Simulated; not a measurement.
Values are calculated unless marked as measured or tabulated.
All-electron atom: Fr2+ in [Hg] 6p5 (the NIST ground configuration).

Code: a radial shooting solver on a logarithmic mesh with Libxc functionals. Model: Dirac Kohn-Sham, PBE, spin-unpolarised, spherical densities, point nucleus; open shells are shared between the two j in proportion to 2j + 1; speed of light set to 274.072 atomic units (2 times the physical value, a model run).

Energy parts (eV):
total: -622243.20
kinetic: 644302.45
electron-nucleus: -1496980.24
Hartree: 241448.60
exchange-correlation: -11014.00

Orbitals (lengths in bohr, moments of r in powers of bohr; r(max) is where P^2 peaks):
orbital     occ.  eigenvalue (eV)   r(max)
1s1/2          2        -91861.22  0.01095
2s1/2          2        -15959.33  0.06028
2p1/2          2        -15397.53  0.04608
2p3/2          4        -14815.99  0.04795
3s1/2          2        -3936.118   0.1649
3p1/2          2        -3668.521   0.1544
3p3/2          4        -3538.382   0.1581
3d3/2          4        -3053.479   0.1232
3d5/2          6        -3019.767   0.1243
4s1/2          2        -953.2017   0.3638
4p1/2          2        -833.0509   0.3611
4p3/2          4        -800.5198   0.3684
4d3/2          4        -584.0328   0.3574
4d5/2          6        -576.4653   0.3598
4f5/2          6        -282.8642   0.3107
4f7/2          8        -280.8631   0.3118
5s1/2          2        -201.5507   0.7689
5p1/2          2        -157.7601   0.7988
5p3/2          4        -150.7853   0.8151
5d3/2          4         -78.8926   0.9003
5d5/2          6         -77.6442   0.9064
6s1/2          2         -38.4201    1.721
6p1/2    1.66667         -27.2708    1.919
6p3/2    3.33333         -26.2730    1.964

The highest occupied level is 6p3/2 at -26.273 eV. The density falls to 0.001 e/bohr^3 at r = 4.03 bohr.

The calculation behind this took 0.2 s on one thread (processor not recorded).
